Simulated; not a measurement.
Reaction (ligand exchange at the Al–C bond): `O[CH2][AlH][Cl]` + NH₃ → `[NH2][AlH][Cl]` + CH₃OH

Calculated with an electronic-structure code (gas phase, PBE0-D4/def2-TZVP geometries, no zero-point term in ΔE). CCSD(T)/CBS is the MP2 limit (def2-TZVPP, def2-QZVPP) plus CCSD(T) − MP2 in def2-TZVPP, frozen cores. This one scheme is used for every species. DFT in def2-TZVPP. B3LYP here is the variant with VWN-RPA as its local correlation; programs differ in this. One conformer a species, not always the lowest.

Problem. Is it downhill or uphill in electronic energy at CCSD(T)/CBS, and by how much? (An estimate is asked.)

Solution. Computed: Downhill: ΔE = -1.24 eV.

Problem. What do these levels give: LDA (SPW92), BLYP-D4, PBE0-D4, PBE-QIDH, revPBE, BLYP, B3LYP, r2SCAN0, MP2/def2-SVP, HF/def2-TZVPP, HF/CBS(def2), CCSD/CBS(def2)? (Best estimate.)

Solution. The calculation gave: LDA (SPW92) -1.11, BLYP-D4 -1.18, PBE0-D4 -1.16, PBE-QIDH -1.25, revPBE -1.13, BLYP -1.21, B3LYP -1.25, r2SCAN0 -1.26, MP2/def2-SVP -1.37, HF/def2-TZVPP -1.42, HF/CBS(def2) -1.43, CCSD/CBS(def2) -1.26 eV.

Largest T1 diagnostic among the species: 0.010.

In def2-TZVPP, CCSD(T) changes the Hartree–Fock value by +0.17 eV (the triples alone add +0.03 eV) and MP2 changes it by +0.14 eV. Leaving LDA and LC-ωPBE aside and taking each functional with its dispersion term where it has one, the values, not all of them listed here, spread over 0.19 eV, from BHLYP-D4 to revPBE-D4. From BLYP to BHLYP (50 % exact exchange), in def2-TZVPP and without D4, ΔE moves by −0.11 eV.

Wall-clock times of runs on species here (4 to 8 atoms): CCSD(T)/def2-SVP single point (4 runs), 0.5 to 2.1 s each; PBE-D4/def2-TZVPP single point (4 runs), 0.9 to 2.4 s each; CCSD(T)/def2-TZVPP single point (4 runs), 1.6 to 38 s each; CCSD(T)/def2-QZVPP single point (2 runs), 10 to 87 s each. They ran on 2 threads of AMD EPYC 7R13 or Intel Xeon at 2.6 GHz (where recorded). Some hosts were shared, so the times are rough. The program was a development build.
